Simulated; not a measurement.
Born–Oppenheimer molecular dynamics of C$_{2}$H$_{9}$FOSi$_{2}$ (15 atoms, charge 0, multiplicity 1). It starts from a relaxed structure.

Computed with RKS PBE0/STO-3G.

- ensemble: NVT, Nosé–Hoover chain
- time step: 0.5 fs
- steps asked: 250
- set temperature: 200 K
- thermostat: time constant 100 fs, chain length 3 (defaults)
- seed: 942112

Frames 5 fs apart, positions in Å, forces in eV/Å.

Velocities at 35 fs (Å/ps):

```
C 1.09 -2.05 1.35
Si -0.55 1.47 3.19
O -1.35 -3.75 -1.94
Si 0.00 0.99 -0.21
C 2.56 3.27 -0.10
F -0.05 -2.07 -1.24
H 1.86 16.42 -9.51
H 17.75 0.52 -1.71
H 8.55 -3.06 -19.28
H 0.21 -7.67 -1.17
H -5.24 16.31 -5.87
H -4.26 0.58 -2.32
H -0.65 -15.65 -3.24
H -15.26 8.93 -15.60
H -8.54 -0.98 14.80
```

```xyz
15
Properties=species:S:1:pos:R:3:forces:R:3 time_fs=35 energy_less_start_eV=0.151 T=116
C -0.217 -0.776 1.952 0.79 1.45 -0.59
Si 0.927 -0.697 0.419 -0.86 -0.53 0.48
O 0.626 -2.121 -0.513 -0.03 0.28 -0.37
Si 0.598 1.113 -0.891 0.52 0.98 0.29
C -1.163 1.207 -1.544 -0.95 0.46 0.08
F -2.152 1.066 -0.532 0.29 -0.14 -0.40
H 0.022 -1.634 2.561 0.10 -0.51 0.39
H -1.261 -0.836 1.649 -0.19 -0.02 -0.01
H -0.087 0.139 2.571 -0.16 -0.62 -0.30
H 2.289 -0.746 0.871 0.43 0.12 0.28
H 0.867 -2.874 0.122 0.04 0.01 0.14
H 1.451 1.068 -2.079 -0.11 0.11 0.46
H 0.786 2.418 -0.170 0.14 -1.25 -0.55
H -1.302 2.212 -2.017 0.07 -0.25 -0.01
H -1.328 0.469 -2.359 -0.07 -0.09 0.12
15
Properties=species:S:1:pos:R:3:forces:R:3 time_fs=40 energy_less_start_eV=0.186 T=98
C -0.201 -0.775 1.947 0.25 -0.74 -0.43
Si 0.922 -0.693 0.435 0.17 -1.03 -0.50
O 0.619 -2.132 -0.527 0.37 0.15 0.85
Si 0.599 1.119 -0.892 -0.34 -1.55 -0.41
C -1.163 1.231 -1.545 -1.30 -0.69 0.01
F -2.150 1.056 -0.540 0.16 0.24 0.06
H 0.052 -1.650 2.590 -0.28 0.71 -0.45
H -1.253 -0.840 1.629 0.28 -0.01 0.27
H -0.058 0.136 2.508 -0.14 0.44 0.65
H 2.318 -0.766 0.891 -0.40 0.21 -0.01
H 0.864 -2.867 0.161 -0.23 0.50 -0.60
H 1.432 1.083 -2.054 0.39 0.03 -0.22
H 0.815 2.297 -0.196 0.51 1.47 0.90
H -1.352 2.190 -2.068 0.19 0.19 0.01
H -1.365 0.439 -2.303 0.37 0.09 -0.12
15
Properties=species:S:1:pos:R:3:forces:R:3 time_fs=45 energy_less_start_eV=0.167 T=112
C -0.178 -0.773 1.934 -0.30 1.56 0.52
Si 0.916 -0.697 0.448 0.09 -0.81 -1.59
O 0.614 -2.134 -0.534 0.05 1.76 -0.04
Si 0.599 1.117 -0.894 0.60 1.04 0.89
C -1.186 1.244 -1.545 0.06 -0.48 -0.41
F -2.147 1.048 -0.547 -0.43 0.34 0.44
H 0.048 -1.600 2.583 0.25 -0.68 0.43
H -1.225 -0.847 1.651 -0.28 -0.02 -0.06
H -0.067 0.155 2.535 -0.11 -0.59 -0.30
H 2.287 -0.743 0.919 0.08 0.09 0.04
H 0.839 -2.836 0.140 0.20 -1.03 0.61
H 1.480 1.104 -2.050 -0.10 -0.07 0.17
H 0.932 2.354 -0.107 -0.32 -1.05 -0.72
H -1.361 2.192 -2.113 0.06 -0.13 0.32
H -1.328 0.422 -2.279 0.15 0.06 -0.31
15
Properties=species:S:1:pos:R:3:forces:R:3 time_fs=50 energy_less_start_eV=0.164 T=116
C -0.162 -0.756 1.931 -1.22 -1.12 1.27
Si 0.912 -0.708 0.447 0.31 -0.04 -1.45
O 0.613 -2.120 -0.534 0.45 -0.55 1.14
Si 0.604 1.121 -0.890 0.10 -0.48 0.09
C -1.207 1.244 -1.552 1.49 -0.65 -0.30
F -2.149 1.044 -0.550 -0.67 0.08 0.30
H 0.074 -1.616 2.604 -0.06 0.58 -0.63
H -1.229 -0.859 1.671 0.32 0.02 -0.03
H -0.095 0.126 2.554 0.21 0.58 0.18
H 2.267 -0.697 0.954 0.21 -0.06 -0.05
H 0.817 -2.899 0.136 -0.27 0.99 -0.87
H 1.516 1.111 -2.019 -0.22 -0.14 0.04
H 0.999 2.264 -0.123 -0.14 0.40 0.19
H -1.362 2.193 -2.102 -0.15 0.20 0.07
H -1.259 0.428 -2.314 -0.35 0.20 0.05
15
Properties=species:S:1:pos:R:3:forces:R:3 time_fs=55 energy_less_start_eV=0.147 T=129
C -0.166 -0.747 1.949 -0.28 0.87 0.13
Si 0.910 -0.719 0.435 0.65 0.73 -0.22
O 0.617 -2.104 -0.526 -0.17 1.00 -1.06
Si 0.608 1.121 -0.885 -0.33 -0.74 0.34
C -1.203 1.236 -1.563 0.83 0.55 0.44
F -2.158 1.041 -0.549 -0.12 -0.14 -0.24
H 0.108 -1.589 2.559 0.15 -0.62 0.62
H -1.210 -0.869 1.677 -0.37 0.02 0.00
H -0.083 0.163 2.574 0.05 -0.42 -0.41
H 2.281 -0.665 0.973 -0.33 -0.19 -0.33
H 0.770 -2.889 0.059 0.25 -0.97 0.95
H 1.515 1.086 -1.990 0.13 -0.08 -0.43
H 1.031 2.248 -0.108 -0.23 0.43 0.16
H -1.389 2.221 -2.063 0.14 -0.27 0.11
H -1.264 0.463 -2.355 -0.37 -0.16 -0.06
15
Properties=species:S:1:pos:R:3:forces:R:3 time_fs=60 energy_less_start_eV=0.188 T=108
C -0.177 -0.735 1.972 0.34 -1.15 -0.56
Si 0.913 -0.725 0.421 -0.53 1.19 0.78
O 0.620 -2.086 -0.525 -0.07 -1.58 -0.42
Si 0.611 1.115 -0.877 0.54 0.38 0.13
C -1.183 1.232 -1.567 -0.62 -0.15 0.69
F -2.169 1.036 -0.551 0.50 -0.09 -0.50
H 0.147 -1.610 2.583 -0.47 0.75 -0.17
H -1.236 -0.870 1.694 0.31 0.14 0.32
H -0.051 0.177 2.550 -0.08 0.13 0.20
H 2.253 -0.675 0.930 0.54 -0.14 0.08
H 0.748 -2.920 0.068 -0.04 0.95 -0.32
H 1.520 1.045 -2.028 -0.36 0.12 0.40
H 1.008 2.316 -0.068 -0.54 -0.93 -0.79
H -1.387 2.222 -2.017 0.27 0.21 -0.19
H -1.347 0.485 -2.389 0.23 0.17 0.36
15
Properties=species:S:1:pos:R:3:forces:R:3 time_fs=65 energy_less_start_eV=0.154 T=131
C -0.181 -0.735 1.982 0.71 0.82 -0.71
Si 0.913 -0.721 0.412 0.11 0.91 1.37
O 0.620 -2.081 -0.536 -0.24 -0.61 -0.88
Si 0.617 1.110 -0.870 -1.10 -1.86 -0.89
C -1.173 1.229 -1.556 -0.75 0.65 0.77
F -2.175 1.031 -0.558 0.49 0.11 -0.31
H 0.115 -1.549 2.624 0.14 -0.56 0.47
H -1.240 -0.845 1.762 -0.24 0.03 -0.13
H -0.039 0.198 2.551 -0.10 -0.26 -0.18
H 2.304 -0.718 0.890 -0.36 -0.05 -0.06
H 0.733 -2.864 0.091 0.05 -0.21 0.19
H 1.471 1.029 -2.011 0.37 0.15 -0.32
H 0.886 2.261 -0.149 0.40 1.48 0.85
H -1.325 2.248 -2.000 0.14 -0.29 0.10
H -1.387 0.520 -2.372 0.37 -0.31 -0.29
15
Properties=species:S:1:pos:R:3:forces:R:3 time_fs=70 energy_less_start_eV=0.160 T=132
C -0.173 -0.731 1.982 -0.04 -0.09 0.64
Si 0.913 -0.709 0.415 -0.11 -0.14 0.84
O 0.618 -2.087 -0.557 -0.16 -0.12 -0.15
Si 0.615 1.094 -0.867 -0.30 1.40 0.22
C -1.175 1.233 -1.532 0.30 -0.54 -0.49
F -2.175 1.026 -0.570 -0.12 0.15 0.14
H 0.084 -1.535 2.709 0.03 0.36 -0.73
H -1.261 -0.810 1.809 0.46 -0.05 -0.35
H -0.041 0.207 2.540 0.10 0.00 -0.12
H 2.302 -0.772 0.845 -0.07 0.10 0.18
H 0.725 -2.825 0.129 -0.01 -0.33 -0.06
H 1.479 1.048 -2.035 -0.03 0.11 0.22
H 0.819 2.391 -0.132 0.11 -1.28 -0.60
H -1.242 2.247 -1.976 -0.34 0.16 -0.03
H -1.341 0.516 -2.381 0.18 0.26 0.30
15
Properties=species:S:1:pos:R:3:forces:R:3 time_fs=75 energy_less_start_eV=0.163 T=133
C -0.162 -0.723 1.987 0.22 1.02 -0.41
Si 0.912 -0.699 0.425 -0.27 -1.12 0.10
O 0.614 -2.096 -0.580 0.03 -0.21 1.14
Si 0.610 1.086 -0.864 -0.22 0.28 -0.54
C -1.172 1.232 -1.514 0.99 0.49 -0.61
F -2.176 1.024 -0.580 -0.57 -0.08 0.45
H 0.078 -1.503 2.693 0.31 -0.59 0.22
H -1.227 -0.788 1.776 -0.26 -0.11 -0.27
H -0.021 0.229 2.513 0.03 -0.04 0.05
H 2.288 -0.806 0.841 0.27 0.18 0.27
H 0.712 -2.837 0.141 -0.11 0.43 -0.82
H 1.489 1.090 -2.023 -0.14 -0.07 0.20
H 0.794 2.329 -0.194 0.42 0.37 0.49
H -1.226 2.261 -1.952 -0.33 -0.24 0.08
H -1.262 0.536 -2.362 -0.37 -0.30 -0.36
15
Properties=species:S:1:pos:R:3:forces:R:3 time_fs=80 energy_less_start_eV=0.150 T=145
C -0.149 -0.703 1.988 -0.04 0.07 -0.20
Si 0.909 -0.698 0.436 0.76 -1.64 -0.34
O 0.609 -2.102 -0.593 -0.05 1.87 -0.05
Si 0.604 1.082 -0.864 0.12 0.72 0.54
C -1.153 1.234 -1.510 -0.43 -0.28 -0.95
F -2.183 1.020 -0.585 -0.13 -0.25 0.29
H 0.120 -1.537 2.666 -0.24 0.49 -0.30
H -1.210 -0.786 1.692 0.29 0.03 0.43
H 0.006 0.260 2.506 -0.23 -0.47 0.04
H 2.310 -0.799 0.889 -0.47 0.20 -0.14
H 0.685 -2.850 0.060 0.11 -1.00 0.78
H 1.484 1.118 -1.983 0.29 -0.18 -0.49
H 0.859 2.313 -0.163 0.13 0.01 0.28
H -1.280 2.253 -1.928 0.08 0.13 -0.23
H -1.252 0.527 -2.380 -0.20 0.29 0.36
15
Properties=species:S:1:pos:R:3:forces:R:3 time_fs=85 energy_less_start_eV=0.193 T=125
C -0.136 -0.681 1.980 -0.07 -0.17 -0.62
Si 0.912 -0.709 0.445 -0.02 -0.97 -0.86
O 0.604 -2.091 -0.598 0.10 -0.44 1.21
Si 0.599 1.083 -0.861 1.61 1.34 0.46
C -1.142 1.236 -1.521 -1.67 0.72 0.12
F -2.192 1.013 -0.587 0.47 -0.12 -0.03
H 0.129 -1.517 2.614 -0.01 -0.29 0.45
H -1.175 -0.781 1.685 -0.48 0.05 0.24
H -0.004 0.244 2.532 -0.01 0.24 0.21
H 2.265 -0.750 0.921 0.51 -0.01 0.04
H 0.668 -2.934 0.022 0.00 1.31 -0.61
H 1.513 1.104 -2.014 -0.46 -0.13 0.46
H 0.951 2.308 -0.071 -0.42 -0.99 -0.64
H -1.320 2.256 -1.944 0.38 -0.17 -0.03
H -1.288 0.545 -2.364 0.08 -0.36 -0.40
15
Properties=species:S:1:pos:R:3:forces:R:3 time_fs=90 energy_less_start_eV=0.213 T=118
C -0.126 -0.664 1.965 -1.11 -0.28 1.43
Si 0.916 -0.730 0.446 0.66 0.29 -0.95
O 0.599 -2.076 -0.593 -0.05 1.39 -0.50
Si 0.605 1.092 -0.854 -0.36 -1.87 -0.28
C -1.160 1.245 -1.534 -0.82 -0.49 -0.10
F -2.196 1.005 -0.589 0.47 0.20 -0.28
H 0.122 -1.515 2.624 -0.08 0.28 -0.12
H -1.203 -0.763 1.742 0.37 0.10 -0.01
H -0.018 0.252 2.591 0.18 -0.55 -0.72
H 2.293 -0.701 0.948 -0.21 -0.23 -0.24
H 0.661 -2.893 -0.038 0.16 -1.05 0.97
H 1.472 1.061 -1.984 0.33 0.04 -0.45
H 0.979 2.163 -0.063 0.27 1.67 0.85
H -1.290 2.252 -1.979 -0.08 0.19 -0.01
H -1.303 0.524 -2.388 0.27 0.31 0.40
```

Of the whole run (125 fs, mean temperature of the second half 123 K): The conserved energy stayed within 0.25 meV per atom of its start (net change 0.16 meV per atom), so the integration is sound. The mean temperature of the second half is 38 % below the set value. A run of 0.12 ps of so small a system gives no equilibrium averages. Limits of this set-up: minimal basis.

Run time: 12 min on 1 thread of Arm Neoverse V1, on a shared host, peak memory 0.11 GiB.
